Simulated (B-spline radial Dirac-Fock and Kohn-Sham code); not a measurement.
**X-ray scattering factor of Fm⁵⁺**

System: the Fm⁵⁺ ion in the configuration [Rn] 5f9.

Input of the calculation (task.json; shells as n, l, electrons):

```json
{"items": [{
  "Z": 100,
  "q": 5,
  "cfg": [[1, 0, 2], [2, 0, 2], [2, 1, 6], [3, 0, 2], [3, 1, 6], [3, 2, 10], [4, 0, 2], [4, 1, 6], [4, 2, 10], [4, 3, 14], [5, 0, 2], [5, 1, 6], [5, 2, 10], [5, 3, 9], [6, 0, 2], [6, 1, 6]],
  "A": 257,
  "rrms": 5.8852,
  "do": ["scatter"],
  "s": [0.0, 0.04, 0.05, 0.07, 0.08, 0.1, 0.13, 0.16, 0.2, 0.26, 0.32, 0.4, 0.51, 0.64, 0.8, 1.0, 1.26, 1.57, 1.98, 2.48, 3.11, 3.9, 4.89],
  "pz": [0, 0.1, 0.2, 0.3, 0.4, 0.5, 0.6, 0.8, 1.0, 1.2, 1.4, 1.6, 1.8, 2.0, 2.5, 3.0, 4.0, 5.0, 7.0, 10.0, 15.0, 20.0, 30.0, 40.0, 60.0, 100.0],
  "hv_scatter": [1000, 2000, 8047.8, 20000, 50000, 100000, 200000, 1000000]
}]}
```

Launch: `python xray_run.py task.json out`

Method: relativistic Hartree-Fock (Dirac-Fock) wave functions, averaged over the configuration. Computed with a radial atomic solver. f₀ is the Fourier transform of the spherical electron density, S the Waller-Hartree incoherent function, and s = sin θ/λ. The electron scattering factor follows from the Mott-Bethe formula f_e = 0.023934 Å⁻¹·(Z − f₀)/s².

```tsv
s (Å⁻¹)	f₀	S	f_e (Å)
0	95.000	0.000	–
0.04	94.515	0.498	82.043
0.05	94.246	0.769	55.088
0.07	93.538	1.465	31.564
0.08	93.103	1.881	25.791
0.1	92.084	2.823	18.946
0.13	90.219	4.434	13.852
0.16	88.022	6.170	11.198
0.2	84.724	8.518	9.140
0.26	79.376	11.902	7.302
0.32	74.018	15.087	6.073
0.4	67.423	19.085	4.873
0.51	59.800	24.048	3.699
0.64	52.690	29.172	2.764
0.8	45.868	34.815	2.024
1	39.286	41.035	1.453
1.26	32.774	47.861	1.013
1.57	26.715	54.029	0.712
1.98	20.629	59.960	0.485
2.48	16.014	65.823	0.327
3.11	13.050	71.896	0.215
3.9	10.548	77.331	0.141
4.89	7.824	81.656	0.092
```

f₀ starts at the number of electrons, 95, and has fallen to half at s ≈ 0.76 Å⁻¹. The sum of ⟨r²⟩ over the electrons is 41.40 bohr². For an ion f_e diverges as s goes to zero, because of the net charge.
